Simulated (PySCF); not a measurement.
The aim was a calculation of IK, charge -1, doublet, at the geometry of the source list (a state made from the parent by changing its charge; the spin is typed, not shown lowest) (core potentials on I) with PySCF with CAMB3LYP/def2-SV(P).

The PySCF input:
```python
from pyscf import gto, scf, dft

mol = gto.M(
    atom='''
K    -2.00103099   -1.42145199   -1.70491091
I     2.00103099    1.42145199    1.70491091
''',
    basis='def2-sv(p)',
    ecp={'I': 'def2-sv(p)'},
    charge=-1,
    spin=1,
    verbose=3,
)

mf = dft.UKS(mol)
mf.xc = 'camb3lyp'
mf.kernel()
mf.analyze()
```

What the program printed (banner, timings and long lists left out):

```
converged SCF energy = -897.644235939149  <S^2> = 0.75020887  2S+1 = 2.0002089
**** MO energy ****
                             alpha | beta                alpha | beta
MO #1   energy= -129.77537156984   | -129.774693997965  occ= 1 | 1
MO #2   energy= -13.2067264067496  | -13.2058384488525  occ= 1 | 1
MO #3   energy= -10.5523646557004  | -10.5517764373674  occ= 1 | 1
MO #4   energy= -10.5523646513681  | -10.5517764331554  occ= 1 | 1
MO #5   energy= -10.5522523207784  | -10.551576211763   occ= 1 | 1
MO #6   energy= -6.62793976389223  | -6.62789032935267  occ= 1 | 1
MO #7   energy= -4.64746356643551  | -4.64735825324552  occ= 1 | 1
MO #8   energy= -4.64653606330181  | -4.6465153816247   occ= 1 | 1
MO #9   energy= -4.64653340798037  | -4.64651272686601  occ= 1 | 1
MO #10  energy= -1.69448281127062  | -1.69438440150398  occ= 1 | 1
MO #11  energy= -1.6942406366094   | -1.69416257727743  occ= 1 | 1
MO #12  energy= -1.69422983824943  | -1.69415178902833  occ= 1 | 1
MO #13  energy= -1.69346508117934  | -1.69344850419765  occ= 1 | 1
MO #14  energy= -1.69346253585563  | -1.69344596069175  occ= 1 | 1
MO #15  energy= -1.38718676154942  | -1.38467023658799  occ= 1 | 1
MO #16  energy= -0.742153472625168 | -0.740437922612355 occ= 1 | 1
MO #17  energy= -0.742153263153494 | -0.740437723211169 occ= 1 | 1
MO #18  energy= -0.740904624262508 | -0.738985452049874 occ= 1 | 1
MO #19  energy= -0.479167414166241 | -0.478718230370525 occ= 1 | 1
MO #20  energy= -0.070543198671751 | -0.0686160222808899 occ= 1 | 1
MO #21  energy= -0.0679771732880294 | -0.0678614658807415 occ= 1 | 1
MO #22  energy= -0.0679731704714144 | -0.0678574788953181 occ= 1 | 1
MO #23  energy= -0.0497284170710444 | 0.0494182446376712 occ= 1 | 0
MO #24  energy= 0.103918489952663  | 0.108331416885063  occ= 0 | 0
MO #25  energy= 0.103918537292915  | 0.114754310836708  occ= 0 | 0
MO #26  energy= 0.105456512481209  | 0.114754476484263  occ= 0 | 0
MO #27  energy= 0.122029159078464  | 0.132289198412138  occ= 0 | 0
MO #28  energy= 0.246726083229527  | 0.245139596000568  occ= 0 | 0
MO #29  energy= 0.2467261567211    | 0.245139794058811  occ= 0 | 0
MO #30  energy= 0.251754295760018  | 0.251095335342493  occ= 0 | 0
MO #31  energy= 0.251754414373695  | 0.251095629925889  occ= 0 | 0

WARN: System has nonzero charge -1; the dipole moment is origin-dependent.
Location of origin: [0. 0. 0.]

Dipole moment(X, Y, Z, Debye): -6.57632, -4.67152, -5.60310
```

Find the mistake and give the fix.

Coordinates in bohr were typed where the program reads ångström. The run ends without an error, but with the wrong result: -897.64424 Eh against -897.67641 Eh for the correct input (20.19 kcal/mol). Signs: nuclear repulsion 42.05 Eh in place of 79.47 Eh. Mend: convert the coordinates to ångström or declare the unit.
```diff
     atom='''
-K    -2.00103099   -1.42145199   -1.70491091
-I     2.00103099    1.42145199    1.70491091
+K    -1.058900   -0.752200   -0.902200
+I     1.058900    0.752200    0.902200
 ''',
```
